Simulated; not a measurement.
Mg2+, 10 electrons, occupied as [Ne].

All-electron calculation, Dirac Kohn-Sham, SOGGA, spin-unpolarised, spherical densities, finite nucleus; Fermi nuclear charge, rms radius 3.057 fm. Program: a radial shooting solver on a logarithmic mesh with Libxc functionals.

Energy parts (eV):
total: -5413.131
kinetic: 5421.593
electron-nucleus: -12804.765
Hartree: 2389.947
exchange-correlation: -419.906

Orbitals (lengths in bohr, moments of r in powers of bohr; <r^-3> diverges for s and p1/2; r(max) is where P^2 peaks; r(90%) holds 90 % of the orbital's charge):
orbital  occ.  eigenvalue (eV)   r(max)  r(90%)  <1/r>  <r^-3>  small-component weight
1s1/2       2        -1276.793  0.08519   0.234  11.61       -                1.79e-03
2s1/2       2         -99.5324   0.5473    1.11  2.103       -                2.31e-04
2p1/2       2         -66.6186   0.4772    1.16  1.969       -                2.10e-04
2p3/2       4         -66.3285   0.4788    1.17  1.961   25.59                2.09e-04

The highest occupied level is 2p3/2 at -66.328 eV. The electron density at the nucleus is 1153 e/bohr^3. The density falls to 0.001 e/bohr^3 at r = 2.21 bohr. For comparison, the ionisation energy in NIST's Atomic Spectra Database is 80.144 eV (measured). In exact Kohn-Sham theory the highest level is minus the ionisation energy, but local and semilocal functionals leave it too shallow, through self-interaction and a potential that decays too fast; potentials with the right tail come closer. Summed over all electrons, <r^2> = 4.802 bohr^2, which gives a Langevin (diamagnetic) susceptibility term of -3.8 x 10^-6 cm^3/mol.

The run behind this took 0.05 s (wall time) on one thread (processor not recorded).
